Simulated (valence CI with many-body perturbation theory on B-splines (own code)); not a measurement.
# Sensitivity of CI+MBPT for Fm XXXVIII

Computed by configuration interaction combined with many-body perturbation theory (CI+MBPT): three valence electrons over a frozen Dirac-Fock core [Kr] 4d10 4f14, radial functions for each j: 6 s, 6 p, 5 d, 3 f, 1 g, with the one-electron correlation potential Σ1 (screened to all orders), the two-electron term Σ2, the three-electron term Σ3, Breit, model QED; selected single and double excitations, second order for the rest, scaled by the run's own slope (own B-spline code, finite nucleus).

No measured spectrum was set against this ion. As an estimate, large intervals hold to a few tenths of a per cent, small ones and those within an open d or f shell to about a per cent. The list stops below the first excitations out of the core.

The reference run has the lowest level (5s^2 5p1/2) J=1/2 and an ionisation energy of 1431.66 eV. Its largest variational space holds 1873 state functions.

Levels are named by their leading jj configuration (3d3/2^4 stands for four electrons in 3d with j = 3/2), which in mixed levels can hold well under half, so a name can repeat and another be missing. Letters in brackets count levels of one name in rising energy.

| Level | Reference (cm⁻¹) | Shift (cm⁻¹) |
| --- | --- | --- |
| (5s 5p1/2^2) J=1/2 | 683649 | +30 |
| (5s^2 5p3/2) J=3/2 | 1018970 | -77 |
| (5s 5p1/2 5p3/2) J=3/2 [a] | 1622580 | -157 |
| (5s 5p1/2 5p3/2) J=5/2 | 1673260 | -105 |
| (5s 5p1/2 5p3/2) J=3/2 [b] | 1737190 | -19 |
| (5s 5p1/2 5p3/2) J=1/2 | 1743150 | -50 |

The ionisation energy moves by +0.021 eV.

Task: Which of these changes was made?
A. cutoff of virtual states (hartree) 20000 → 5340; three-electron term on → off
B. highest l in the core sums 6 → 2
C. scale of Σ2 1 → 0

Result: A. cutoff of virtual states (hartree) 20000 → 5340; three-electron term on → off.

Run times: 4 timed runs behind this needed 27 to 72 s of wall time each, on one thread of Arm Neoverse V1. The hosts were shared with other jobs.
